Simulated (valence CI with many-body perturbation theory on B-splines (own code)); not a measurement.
# Fl C: electric-dipole lines

Level of theory: configuration interaction combined with many-body perturbation theory (CI+MBPT): five valence electrons over a frozen Dirac-Fock core [Ne], radial functions for each j: 9 s, 9 p, 8 d, 6 f, 3 g, 1 h, with the one-electron correlation potential Σ1 (screened to all orders), the two-electron term Σ2, the three-electron term Σ3, Breit, model QED; selected single and double excitations, second order for the rest (own B-spline code, finite nucleus).

The last digits are not significant, and no measured levels were compared; by estimate large intervals hold to a few tenths of a per cent, small ones and those within an open d or f shell to about a per cent. Among the levels kept, up to 630 cm⁻¹ of a level comes from second order outside the variational space, and about a tenth of that is noise between levels of different J, which matters for small intervals. The start configuration was taken from a lighter ion of the sequence.

Lines 1 to 50 of 223 in falling wavelength, among levels below 359.64 Ry, chosen from the strongest by gf and those to the six lowest levels. Wavelengths and rates use the calculated energies. Electric multipoles are in the length gauge, E1 and E2 with the static RPA response of the core. Weak lines are less certain than strong ones. Lines between different terms over intervals too small for the method are left out, as are lines whose strength nearly cancels. The highest levels of a list are the least certain.

Levels are named by their leading jj configuration (3d3/2^4 stands for four electrons in 3d with j = 3/2), which in mixed levels can hold well under half, so a name can repeat and another be missing. Letters in brackets count levels of one name in rising energy.

```tsv
λ vac (Å)	Upper	Lower	A (s⁻¹)	S (a.u.)
53.52	(3s 3p1/2^2 3p3/2 3d3/2) J=5/2 [a]	(3s^2 3p1/2 3p3/2 3d3/2) J=3/2 [c]	3.78e+09	1.72e-03
49.11	(3s 3p1/2^2 3d3/2^2) J=5/2	(3s^2 3p1/2 3d3/2^2) J=3/2	1.36e+10	4.77e-03
44.65	(3s 3p1/2^2 3p3/2 3d3/2) J=3/2 [b]	(3s^2 3p1/2 3p3/2 3d3/2) J=3/2 [c]	8.45e+09	1.48e-03
43.51	(3s 3p1/2^2 3p3/2 3d3/2) J=7/2	(3s^2 3p1/2 3p3/2 3d3/2) J=5/2 [b]	2.22e+10	7.24e-03
40.64	(3s 3p1/2^2 3d3/2^2) J=1/2	(3s^2 3p1/2 3d3/2^2) J=1/2	5.21e+10	3.45e-03
40.31	(3s 3p1/2^2 3p3/2 3d3/2) J=1/2 [b]	(3s^2 3p1/2 3p3/2 3d3/2) J=1/2 [b]	2.13e+10	1.38e-03
38.71	(3s 3p1/2^2 3d3/2^2) J=3/2	(3s 3p1/2^2 3p3/2 3d3/2) J=5/2 [b]	9.71e+09	1.11e-03
38.52	(3s 3p1/2^2 3p3/2 3d5/2) J=9/2	(3s^2 3p1/2 3p3/2 3d5/2) J=9/2	3.09e+10	8.72e-03
38.32	(3s 3p1/2^2 3p3/2 3d5/2) J=7/2 [a]	(3s^2 3p1/2 3p3/2 3d5/2) J=7/2 [b]	2.13e+10	4.73e-03
37.96	(3s 3p1/2^2 3p3/2^2) J=5/2	(3s^2 3p1/2 3p3/2^2) J=5/2	2.68e+10	4.35e-03
37.71	(3s 3p1/2^2 3p3/2 3d3/2) J=5/2 [b]	(3s^2 3p1/2 3p3/2 3d3/2) J=3/2 [c]	9.73e+09	1.55e-03
37.39	(3s 3p1/2^2 3p3/2 3d5/2) J=7/2 [a]	(3s^2 3p1/2 3p3/2 3d5/2) J=5/2 [b]	3.38e+10	6.98e-03
37.00	(3s^2 3p1/2 3p3/2 3d3/2) J=3/2 [a]	(3s^2 3p1/2 3p3/2^2) J=1/2	3.41e+08	3.41e-05
36.71	(3s 3p1/2^2 3p3/2 3d3/2) J=3/2 [a]	(3s^2 3p1/2 3p3/2 3d3/2) J=3/2 [b]	1.38e+10	1.35e-03
36.56	(3s 3p1/2^2 3d3/2^2) J=5/2	(3s 3p1/2^2 3p3/2 3d3/2) J=5/2 [b]	3.45e+10	5.00e-03
36.55	(3s 3p1/2^2 3p3/2 3d3/2) J=3/2 [a]	(3s^2 3p1/2 3p3/2 3d3/2) J=1/2 [a]	1.30e+10	1.25e-03
36.43	(3s 3p1/2^2 3p3/2 3d5/2) J=9/2	(3s^2 3p1/2 3p3/2 3d5/2) J=7/2 [a]	6.48e+10	1.55e-02
36.19	(3s 3p1/2^2 3p3/2^2) J=5/2	(3s^2 3p1/2 3p3/2^2) J=3/2	4.94e+10	6.94e-03
36.13	(3s 3p1/2^2 3p3/2 3d5/2) J=5/2	(3s^2 3p1/2 3p3/2 3d5/2) J=5/2 [a]	4.49e+10	6.28e-03
36.02	(3s 3p1/2^2 3p3/2 3d3/2) J=1/2 [a]	(3s^2 3p1/2 3p3/2 3d3/2) J=3/2 [b]	3.91e+10	1.80e-03
35.99	(3s 3p1/2^2 3p3/2 3d5/2) J=7/2 [b]	(3s^2 3p1/2 3p3/2 3d5/2) J=7/2 [b]	7.80e+09	1.44e-03
35.87	(3s 3p1/2^2 3p3/2 3d3/2) J=1/2 [a]	(3s^2 3p1/2 3p3/2 3d3/2) J=1/2 [a]	2.49e+10	1.13e-03
35.74	(3s 3p1/2^2 3p3/2 3d3/2) J=5/2 [a]	(3s^2 3p1/2 3p3/2 3d3/2) J=5/2 [a]	4.50e+10	6.09e-03
35.62	(3s 3p1/2^2 3p3/2^2) J=1/2	(3s^2 3p1/2 3p3/2^2) J=1/2	6.45e+10	2.88e-03
35.56	(3s 3p1/2^2 3p3/2 3d3/2) J=7/2	(3s^2 3p1/2 3p3/2 3d3/2) J=7/2	4.65e+10	8.26e-03
35.50	(3s 3p1/2^2 3p3/2 3d5/2) J=5/2	(3s^2 3p1/2 3p3/2 3d5/2) J=3/2 [a]	6.25e+10	8.28e-03
35.48	(3s 3p1/2^2 3p3/2 3d3/2) J=3/2 [a]	(3s^2 3p1/2 3p3/2 3d3/2) J=5/2 [a]	3.67e+10	3.24e-03
35.18	(3s 3p1/2^2 3p3/2 3d5/2) J=7/2 [b]	(3s^2 3p1/2 3p3/2 3d5/2) J=5/2 [b]	2.20e+10	3.77e-03
35.06	(3s 3p1/2^2 3p3/2 3d5/2) J=3/2 [b]	(3s^2 3p1/2 3p3/2 3d5/2) J=1/2	5.35e+10	4.55e-03
35.02	(3s 3p1/2^2 3p3/2 3d5/2) J=1/2	(3s^2 3p1/2 3p3/2 3d5/2) J=3/2 [b]	7.53e+10	3.19e-03
34.79	(3s 3p1/2^2 3p3/2 3d5/2) J=3/2 [b]	(3s^2 3p1/2 3p3/2 3d5/2) J=3/2 [b]	7.06e+10	5.87e-03
34.69	(3s 3p1/2^2 3p3/2 3d3/2) J=1/2 [a]	(3s 3p1/2^2 3p3/2^2) J=1/2	4.61e+10	1.90e-03
34.45	(3s^2 3p1/2 3p3/2 3d3/2) J=1/2 [a]	(3s^2 3p1/2 3p3/2^2) J=1/2	4.72e+10	1.90e-03
34.32	(3s^2 3p1/2 3p3/2 3d3/2) J=3/2 [b]	(3s^2 3p1/2 3p3/2^2) J=1/2	9.36e+09	7.47e-04
34.30	(3s 3p1/2^2 3p3/2 3d3/2) J=5/2 [a]	(3s^2 3p1/2 3p3/2 3d3/2) J=3/2 [a]	4.07e+10	4.86e-03
34.22	(3s 3p1/2^2 3p3/2 3d3/2) J=5/2 [b]	(3s^2 3p1/2 3p3/2 3d3/2) J=5/2 [b]	3.77e+10	4.47e-03
34.13	(3s^2 3p1/2 3d3/2 3d5/2) J=5/2 [a]	(3s^2 3p1/2 3p3/2 3d5/2) J=7/2 [b]	3.04e+10	3.57e-03
34.06	(3s^2 3p1/2 3p3/2 3d3/2) J=3/2 [a]	(3s^2 3p1/2 3p3/2^2) J=5/2	4.90e+10	3.82e-03
34.06	(3s 3p1/2^2 3p3/2 3d3/2) J=3/2 [a]	(3s^2 3p1/2 3p3/2 3d3/2) J=3/2 [a]	2.97e+10	2.32e-03
33.99	(3s 3p1/2^2 3p3/2 3d5/2) J=3/2 [a]	(3s^2 3p1/2 3p3/2 3d5/2) J=5/2 [a]	8.45e+10	6.55e-03
33.81	(3s 3p1/2^2 3p3/2 3d3/2) J=7/2	(3s^2 3p1/2 3p3/2 3d3/2) J=5/2 [a]	1.39e+10	2.13e-03
33.78	(3s^2 3p1/2 3d3/2 3d5/2) J=7/2 [a]	(3s^2 3p1/2 3p3/2 3d5/2) J=7/2 [b]	1.85e+10	2.82e-03
33.74	(3s 3p1/2^2 3p3/2 3d5/2) J=7/2 [a]	(3s^2 3p1/2 3p3/2 3d5/2) J=9/2	2.14e+10	3.25e-03
33.72	(3s 3p1/2^2 3d3/2^2) J=3/2	(3s^2 3p1/2 3d3/2^2) J=5/2	1.16e+11	8.77e-03
33.44	(3s 3p1/2^2 3p3/2 3d5/2) J=3/2 [a]	(3s^2 3p1/2 3p3/2 3d5/2) J=3/2 [a]	2.33e+10	1.72e-03
33.40	(3s^2 3p1/2 3d3/2 3d5/2) J=5/2 [a]	(3s^2 3p1/2 3p3/2 3d5/2) J=5/2 [b]	3.50e+10	3.86e-03
33.07	(3s^2 3p1/2 3d3/2 3d5/2) J=1/2	(3s^2 3p1/2 3p3/2 3d5/2) J=3/2 [b]	2.72e+10	9.72e-04
33.06	(3s^2 3p1/2 3d3/2 3d5/2) J=7/2 [a]	(3s^2 3p1/2 3p3/2 3d5/2) J=5/2 [b]	1.06e+10	1.51e-03
32.75	(3s^2 3p1/2 3p3/2 3d3/2) J=5/2 [a]	(3s^2 3p1/2 3p3/2^2) J=5/2	2.75e+10	2.86e-03
32.74	(3s^2 3p1/2 3d3/2^2) J=5/2	(3s^2 3p1/2 3p3/2 3d3/2) J=7/2	9.86e+10	1.03e-02
```

The calculation behind this took 2.7 min of wall time on one thread of Arm Neoverse V1. The host was shared with other jobs.
